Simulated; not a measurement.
Values are calculated unless marked as measured or tabulated.
Species: the bohrium ion Bh+. Configuration: [Rn] 5f14 6d3 7s2 7p1 (not the ground configuration). Code: a radial shooting solver on a logarithmic mesh with Libxc functionals. Model: Dirac Kohn-Sham, BLYP, spin-unpolarised, spherical densities, finite nucleus; open shells fill j = l - 1/2 first; Fermi nuclear charge, rms radius 5.97 fm (estimated from 0.836 A^(1/3) + 0.57 fm).

Unscreened Slater integrals over Kohn-Sham orbitals (eV). Large and small components are both included. Empty in this configuration: 6d5/2.

| integral | value |
|---|---|
| F0(7p1/2,7p1/2) | 7.6160 |
| F0(7p1/2,6d3/2) | 8.9964 |
| G1(7p1/2,6d3/2) | 2.7371 |
| F0(7p1/2,7s1/2) | 8.2839 |
| G1(7p1/2,7s1/2) | 5.4415 |
| F0(7p1/2,5f7/2) | 9.8336 |
| G4(7p1/2,5f7/2) | 0.34519 |
| F0(7p1/2,6d5/2) | 8.8687 |
| G3(7p1/2,6d5/2) | 2.2073 |
| F0(6d3/2,6d3/2) | 12.746 |
| F2(6d3/2,6d3/2) | 6.7303 |
| F0(6d3/2,7s1/2) | 10.391 |
| G2(6d3/2,7s1/2) | 3.6064 |
| F0(6d3/2,5f7/2) | 15.965 |
| F2(6d3/2,5f7/2) | 4.8806 |
| G3(6d3/2,5f7/2) | 1.7167 |
| G5(6d3/2,5f7/2) | 1.3410 |
| F0(6d3/2,6d5/2) | 12.308 |
| F2(6d3/2,6d5/2) | 6.4682 |
| G2(6d3/2,6d5/2) | 6.4399 |
| G4(6d3/2,6d5/2) | 4.2791 |
| F0(7s1/2,7s1/2) | 9.2327 |
| F0(7s1/2,5f7/2) | 11.747 |
| G3(7s1/2,5f7/2) | 0.55152 |
| F0(7s1/2,6d5/2) | 10.184 |
| G2(7s1/2,6d5/2) | 3.9657 |
| F0(5f7/2,5f7/2) | 29.232 |
| F2(5f7/2,5f7/2) | 14.745 |
| F4(5f7/2,5f7/2) | 9.7514 |
| F6(5f7/2,5f7/2) | 7.2130 |
| F0(5f7/2,6d5/2) | 15.058 |
| F2(5f7/2,6d5/2) | 4.2955 |
| F4(5f7/2,6d5/2) | 2.1154 |
| G1(5f7/2,6d5/2) | 1.6445 |
| G3(5f7/2,6d5/2) | 1.3950 |
| G5(5f7/2,6d5/2) | 1.0997 |
| F0(6d5/2,6d5/2) | 11.918 |
| F2(6d5/2,6d5/2) | 6.2751 |
| F4(6d5/2,6d5/2) | 4.1627 |

Timing: the run behind this took 0.27 s (wall time) on one thread (processor not recorded).
